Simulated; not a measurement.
Trend from V to Db: ionisation energy by Delta-SCF between NIST ground configurations, and size. All-electron calculation, Dirac Kohn-Sham, PBE, spin-unpolarised, spherical densities, point nucleus; open shells are shared between the two j in proportion to 2j + 1. Program: a radial shooting solver on a logarithmic mesh with Libxc functionals.

species      configuration  configuration of the ion  IE (eV)  NIST (eV)    kind  -e(HOMO) (eV)  outermost  <r> outermost (bohr)
V             [Ar] 3d3 4s2                  [Ar] 3d4    7.197      6.746    exp.  4.702 (4s1/2)      4s1/2                  3.35
Nb            [Kr] 4d4 5s1                  [Kr] 4d4    6.638      6.759    exp.  2.980 (4d5/2)      5s1/2                  3.73
Ta       [Xe] 4f14 5d3 6s2         [Xe] 4f14 5d3 6s1    8.472      7.550    exp.  3.367 (5d5/2)      6s1/2                  3.30
Db       [Rn] 5f14 6d3 7s2         [Rn] 5f14 6d2 7s2    6.653        6.8  theory  2.520 (6d5/2)      7s1/2                  3.12

Reference values: NIST Atomic Spectra Database (exp. = measured, semi-emp. = semi-empirical, theory = theoretical value adopted there). Spin polarisation and multiplet splitting are left out, so open shells lie too high by an amount that depends on their filling. Sharing an open shell by 2j + 1 raises it above the true ground level by a part of the spin-orbit splitting, which enters the differences from NIST.

Beside tabulated values, note that spin-unpolarised runs miss the spin-polarisation part of the exchange energy of open shells.

Time and hardware: 8 timed runs behind this took 0.13 to 0.32 s of wall time each (median 0.22 s), on one thread (processor not recorded).
